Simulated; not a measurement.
Calculated with an electronic-structure code (gas phase, PBE0-D4/def2-TZVP geometries, no zero-point term in ΔE). CCSD(T)/CBS adds triple-zeta CCSD(T) − MP2 to the extrapolated MP2 energy (def2 sets, frozen cores). Functionals use def2-TZVPP. HSE06 is defined as in plane-wave codes. For Ga outer-core shells are correlated without core-valence functions, which leaves a few kJ/mol of doubt a bond. Scalar relativity is left out up to krypton. One conformer a species, not always the lowest. Close contacts that the SMILES don't draw, and that count in the energies: O···B 1.68 Å in `BCO`.

`[BH2][GaH][F]` + `OCS` → `[F][GaH][SH]` + `BCO`  (formal exchange of groups at a Ga–B bond)

**Question.** Is it downhill or uphill in electronic energy at CCSD(T)/CBS, and by how much? (An estimate is asked.)

**Answer.** The program gave: Downhill: ΔE = -37.7 kcal/mol.

**Question.** What do these levels give: BLYP-D4, HSE06-D4, BHLYP-D4, HF/def2-TZVPP, MP2/def2-QZVPP, MP2/CBS(def2)? (Best estimate.)

**Answer.** The program gave: BLYP-D4 -36.6, HSE06-D4 -38.9, BHLYP-D4 -36.4, HF/def2-TZVPP -32.2, MP2/def2-QZVPP -40.3, MP2/CBS(def2) -39.9 kcal/mol.

Largest T1 diagnostic among the species: 0.014.

At CCSD(T), def2-SVP lies −4.6 kcal/mol from the extrapolated value and def2-TZVPP −1.2 kcal/mol. Leaving LDA and LC-ωPBE aside and taking each functional with its dispersion term where it has one, the values, not all of them listed here, spread over 4.2 kcal/mol, from r2SCAN-D4 to BHLYP-D4. LDA lies −4.2 kcal/mol from PBE without D4.

Wall times of runs on species here (5 to 8 atoms): BLYP-D4/def2-TZVPP single point (4 runs), 0.95 to 2.3 s each; PBE0-D4/def2-TZVPP single point (4 runs), 1.2 to 3.1 s each; PBE0-D4/def2-TZVP relaxation (4 runs), 11 to 23 s each; PBE0-D4/def2-TZVP vibrational analysis (4 runs), 35 to 77 s each. They ran on 2 threads of Arm Neoverse V2 or Intel Xeon Platinum 8488C (where recorded). Some hosts were shared with other jobs. The program was a development build.
